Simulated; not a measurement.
Reaction (cleavage of the Si–Si bond): `C=C[Si](O)(O)[SiH3]` + `[OH][SnH2][OH]` → `[OH][SnH2][O][SiH3]` + `C=C[SiH](O)O`

Isolated molecules relaxed with PBE0-D4/def2-TZVP; ΔE leaves out vibrations. CCSD(T)/CBS adds triple-zeta CCSD(T) − MP2 to the extrapolated MP2 energy (def2 sets, frozen cores). DFT in def2-TZVPP. B3LYP here is the variant with VWN-RPA as its local correlation; programs differ in this. Elements past krypton have def2 core potentials. For Sn outer-core shells are correlated without core-valence functions, which leaves a few kJ/mol of doubt a bond. One conformer a species, not always the lowest.

| level | ΔE (kcal/mol) | difference from CCSD(T)/CBS |
| --- | --- | --- |
| PBE-D4 | -19.4 | 7.7 |
| r2SCAN-D4 | -24.8 | 2.3 |
| PBE0-D4 | -22.1 | 5.0 |
| B3LYP-D4 | -25.8 | 1.3 |
| ωB97X-V | -25.9 | 1.2 |
| ωB97M-V | -27.1 | 0.0 |
| B2PLYP | -27.8 | -0.7 |
| PBE | -19.8 | 7.3 |
| r2SCAN | -24.9 | 2.2 |
| PBE0 | -22.6 | 4.5 |
| B3LYP | -26.5 | 0.6 |
| HF/def2-TZVPP | -34.3 | -7.2 |
| MP2/def2-TZVPP | -28.7 | -1.6 |
| SCS-MP2/def2-TZVPP | -30.0 | -2.9 |
| CCSD/def2-TZVPP | -28.2 | -1.1 |
| CCSD(T)/def2-TZVPP | -27.1 | 0.0 |
| HF/def2-QZVPP | -34.9 | -7.8 |
| MP2/def2-QZVPP | -29.0 | -1.9 |
| SCS-MP2/def2-QZVPP | -30.2 | -3.1 |
| HF/CBS(def2) | -35.0 | -7.9 |
| MP2/CBS(def2) | -28.8 | -1.7 |
| CCSD/CBS(def2) | -28.2 | -1.1 |
| CCSD(T)/CBS | -27.1 | 0 |

Largest T1 diagnostic among the species: 0.014.

In def2-TZVPP, CCSD(T) changes the Hartree–Fock value by +7.2 kcal/mol (the triples alone add +1.0 kcal/mol) and MP2 changes it by +5.6 kcal/mol. From PBE to PBE0 (25 % exact exchange), in def2-TZVPP and without D4, ΔE moves by −2.7 kcal/mol.

CCSD(T)/CBS has its own doubt, a few kJ/mol and more with outer-core shells, so smaller differences from it don't rank the levels.

Wall times of runs on species here (7 to 14 atoms): PBE-D4/def2-TZVPP single point (4 runs), 1.1 to 2.4 s each on 2 to 4 threads, plus one NVIDIA H100 GPU for one of the runs; PBE0-D4/def2-TZVP vibrational analysis (3 runs), 40 s to 2.1 min each on 4 threads. They ran on AMD EPYC 7R13 or Arm Neoverse V2. The hosts and some GPUs were shared with other jobs. The program was a development build.
